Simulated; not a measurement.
All-electron atom: the gallium ion Ga2+ in [Ar] 3d10 4s1.

Method: Dirac Kohn-Sham, exchange-only LDA, spin-unpolarised, spherical densities, finite nucleus; Fermi nuclear charge, rms radius 3.9973 fm; computed with a radial shooting solver on a logarithmic mesh with Libxc functionals.

Energy parts (eV):
part                   energy
total              -52722.431
kinetic             53801.880
electron-nucleus  -126840.980
Hartree             22206.836
exchange            -1890.167

Orbitals (lengths in bohr, moments of r in powers of bohr; <r^-3> diverges for s and p1/2; r(90%) holds 90 % of the orbital's charge):
| orbital | occ. | eigenvalue (eV) | <r^-3> | r(90%) | <r> |
|---|---|---|---|---|---|
| 1s1/2 | 2 | -10225.69 | - | 0.0870 | 0.04867 |
| 2s1/2 | 2 | -1277.891 | - | 0.338 | 0.2180 |
| 2p1/2 | 2 | -1134.626 | - | 0.309 | 0.1885 |
| 2p3/2 | 4 | -1107.035 | 859.2 | 0.314 | 0.1920 |
| 3s1/2 | 2 | -166.0375 | - | 0.980 | 0.6533 |
| 3p1/2 | 2 | -119.7402 | - | 1.04 | 0.6728 |
| 3p3/2 | 4 | -116.1050 | 114.0 | 1.06 | 0.6838 |
| 3d3/2 | 4 | -38.2694 | 12.02 | 1.37 | 0.7981 |
| 3d5/2 | 6 | -37.8035 | 11.69 | 1.38 | 0.8039 |
| 4s1/2 | 1 | -25.2305 | - | 3.09 | 2.082 |

The highest occupied level is 4s1/2 at -25.231 eV. For comparison, the ionisation energy in NIST's Atomic Spectra Database is 30.726 eV (measured). In exact Kohn-Sham theory the highest level is minus the ionisation energy, but local and semilocal functionals leave it too shallow, through self-interaction and a potential that decays too fast; potentials with the right tail come closer. Summed over all electrons, <r^2> = 17.93 bohr^2, which gives a Langevin (diamagnetic) susceptibility term of -14.2 x 10^-6 cm^3/mol. The density falls to 0.001 e/bohr^3 at r = 3.31 bohr. The electron density at the nucleus is 2.809e+04 e/bohr^3.

Beside tabulated values, note that spin-unpolarised runs miss the spin-polarisation part of the exchange energy of open shells.

The calculation behind this took 0.12 s on one thread (processor not recorded).
